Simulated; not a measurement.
`[CH3][AlH][Te][SiH3]` at its PBE0-D4/def2-TZVP geometry, where that method's forces vanish. Charge 0, multiplicity 1. Te takes the def2 core potential.

```xyz
11

C    -0.0685    1.7646    0.0591
Al   -0.3373    0.7130   -1.5579
Te   -0.2242   -1.8163   -1.5815
Si    0.2559   -1.9714    0.8611
H     0.8104    2.4076   -0.0583
H    -0.9245    2.4286    0.2187
H     0.0702    1.1694    0.9633
H    -0.6423    1.3766   -2.9647
H    -0.8437   -1.3786    1.6643
H     0.3795   -3.4133    1.1908
H     1.5245   -1.2803    1.2050
```

**Question.** What forces (eV/Å) does r2SCAN-D4/def2-TZVPP give on these atoms? (Best estimate.)

**Answer.** The program gave:
```
C1  -0.006 -0.033 -0.027
Al2 -0.010  0.029 -0.029
Te3 -0.011 -0.027 -0.063
Si4  0.012 -0.011  0.058
H5  -0.019  0.002  0.020
H6   0.025  0.003  0.013
H7   0.000  0.040 -0.008
H8   0.008 -0.005  0.031
H9   0.026 -0.015 -0.004
H10  0.000  0.032  0.002
H11 -0.025 -0.015  0.007
```

Wall-clock times of runs on this molecule (11 atoms): PBE0-D4/def2-TZVPP single point, 5.5 s; r2SCAN-D4/def2-TZVPP single point, 6.5 s; PBE0-D4/def2-TZVP relaxation, 31 s. They ran on 4 threads of Arm Neoverse V1. The hosts were shared, and the program was a development build.
